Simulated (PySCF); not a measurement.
Metal–ligand bonds in Ti(F)3–Y. All species are isolated molecules in the gas phase. One relaxed conformer stands for each flexible species; it need not be the lowest. Multiplicities are imposed; where one is given, others were not computed. Strings in code marks are SMILES.

The charge on the central atom (meta-Löwdin) from two functionals at the same geometries (PBE-D3(BJ)/def2-SVP), both in PySCF: PBE-D3(BJ)/def2-TZVP and B3LYP-D3(BJ)/def2-TZVP. B3LYP has the VWN-RPA correlation part, as in Gaussian. 

```
species                  PBE-D3(BJ)/def2-TZVP (e)
-----------------------  ------------------------
Y = Cl ([Ti(F)3(Cl)])                        1.42
Y = F ([Ti(F)4])                             1.54
Y = Br ([Ti(F)3(Br)])                        1.41
Y = CH3 ([Ti(F)3(CH3)])                      1.44
```

Task: What does B3LYP-D3(BJ)/def2-TZVP give for each?

Result: 
- Y = Cl ([Ti(F)3(Cl)]): 1.57
- Y = F ([Ti(F)4]): 1.70
- Y = Br ([Ti(F)3(Br)]): 1.55
- Y = CH3 ([Ti(F)3(CH3)]): 1.57
Over these rows, drawn at random from the members with no instability flagged (it was tested for open shells, ions and some series alone), PBE minus B3LYP-D3(BJ): mean -0.15 e, from -0.15 e to -0.13 e.
